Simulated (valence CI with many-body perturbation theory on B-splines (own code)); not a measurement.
# Level structure of Rg³⁹⁺

Level of theory: valence CI with perturbative core correlation (CI+MBPT): four valence electrons over a frozen Dirac-Fock core [Xe] 4f14, radial functions for each j: 7 s, 7 p, 8 d, 6 f, 4 g, 1 h, with the one-electron correlation potential Σ1, the two-electron term Σ2, the three-electron term Σ3, Breit, model QED; selected CI, second order for the rest, scaled by the run's own slope (own B-spline code, finite nucleus).

No measured spectrum was set against this ion. As an estimate, large intervals hold to a few tenths of a per cent, small ones and those within an open d or f shell to about a per cent. Excitations out of the core, of the other parity, are not computed and may begin above about 129 eV (a cautious bound); beyond it only levels of the ground parity were kept, without lifetimes. The start configuration was taken from a lighter ion of the sequence.

Levels 1 to 34 of 34, with energies above the lowest level, (5d3/2^4) J=0. "Leading %" is the weight of the configuration and term that name the level; weights of strongly mixed levels are sums over their largest components and can fall short. In the jj column 3d3/2^4 stands for four electrons in 3d with j = 3/2.

```csv
No.,Configuration,Term,J,E (cm⁻¹),Leading %,Leading jj,Second component
1,5d⁴,³P,0,0,61,5d3/2^4 (99 %),23 % 5d⁴ ⁵D
2,5d⁴,⁵D,1,281080,54,5d3/2^3 5d5/2 (99 %),46 % 5d⁴ ³P
3,5d⁴,³F,4,314960,27,5d3/2^3 5d5/2 (99 %),26 % 5d⁴ ¹G
4,5d⁴,⁵D,2,322210,25,5d3/2^3 5d5/2 (98 %),20 % 5d⁴ ¹D
5,5d⁴,³F,3,329770,32,5d3/2^3 5d5/2 (99 %),20 % 5d⁴ ³G
6,5d⁴,⁵D,2,584160,60,5d3/2^2 5d5/2^2 (98 %),14 % 5d⁴ ³P
7,5d⁴,⁵D,0,585650,68,5d3/2^2 5d5/2^2 (99 %),24 % 5d⁴ ¹S
8,5d⁴,³H,4,595640,40,5d3/2^2 5d5/2^2 (99 %),32 % 5d⁴ ⁵D
9,5d⁴,⁵D,3,598280,48,5d3/2^2 5d5/2^2 (98 %),27 % 5d⁴ ³G
10,5d⁴,³H,5,610330,66,5d3/2^2 5d5/2^2 (100 %),34 % 5d⁴ ³G
11,5d⁴,¹I,6,620580,56,5d3/2^2 5d5/2^2 (100 %),44 % 5d⁴ ³H
12,5d⁴,³D,1,621290,46,5d3/2^2 5d5/2^2 (99 %),38 % 5d⁴ ³P
13,5d⁴,³F,3,628300,45,5d3/2^2 5d5/2^2 (99 %),23 % 5d⁴ ³G
14,5d⁴,³G,4,633340,51,5d3/2^2 5d5/2^2 (99 %),41 % 5d⁴ ¹G
15,5d⁴,³F,2,635680,34,5d3/2^2 5d5/2^2 (99 %),29 % 5d⁴ ³P
16,5d⁴,³F,2,667590,54,5d3/2^2 5d5/2^2 (99 %),28 % 5d⁴ ³P
17,5d⁴,³F,4,679860,64,5d3/2^2 5d5/2^2 (99 %),31 % 5d⁴ ¹G
18,5d⁴,¹D,2,712490,52,5d3/2^2 5d5/2^2 (98 %),23 % 5d⁴ ³P
19,5d⁴,¹S,0,756200,57,5d3/2^2 5d5/2^2 (96 %),42 % 5d⁴ ³P
20,5d⁴,⁵D,4,900310,43,5d3/2 5d5/2^3 (99 %),23 % 5d⁴ ³H
21,5d⁴,³F,3,902090,39,5d3/2 5d5/2^3 (99 %),37 % 5d⁴ ⁵D
22,5d⁴,³D,1,914720,43,5d3/2 5d5/2^3 (99 %),30 % 5d⁴ ³P
23,5d⁴,³G,5,921760,65,5d3/2 5d5/2^3 (100 %),34 % 5d⁴ ³H
24,5d⁴,³H,6,924810,56,5d3/2 5d5/2^3 (100 %),44 % 5d⁴ ¹I
25,5d⁴,³F,2,939510,45,5d3/2 5d5/2^3 (99 %),35 % 5d⁴ ³P
26,5d⁴,³D,3,945260,36,5d3/2 5d5/2^3 (99 %),28 % 5d⁴ ¹F
27,5d⁴,¹S,0,962260,65,5d3/2 5d5/2^3 (96 %),30 % 5d⁴ ³P
28,5d⁴,³P,1,979440,86,5d3/2 5d5/2^3 (99 %),11 % 5d⁴ ³D
29,5d⁴,³F,3,981630,62,5d3/2 5d5/2^3 (100 %),34 % 5d⁴ ¹F
30,5d⁴,¹G,4,984380,60,5d3/2 5d5/2^3 (99 %),25 % 5d⁴ ³F
31,5d⁴,¹D,2,990510,52,5d3/2 5d5/2^3 (97 %),27 % 5d⁴ ³P
32,5d⁴,³F,4,1232300,45,5d5/2^4 (99 %),20 % 5d⁴ ¹G
33,5d⁴,¹D,2,1253900,28,5d5/2^4 (98 %),27 % 5d⁴ ³P
34,5d⁴,³P,0,1313600,58,5d5/2^4 (97 %),38 % 5d⁴ ¹S
```

The ionisation energy to 5d³ ²D3/2 of the next ion comes out as 1431.2 eV. All 34 levels together are meant to be complete up to 1039900 cm⁻¹.

Cost: the run behind this needed 92 s of wall time on one thread of Intel Xeon at 2.3 GHz. The host was shared with other jobs.
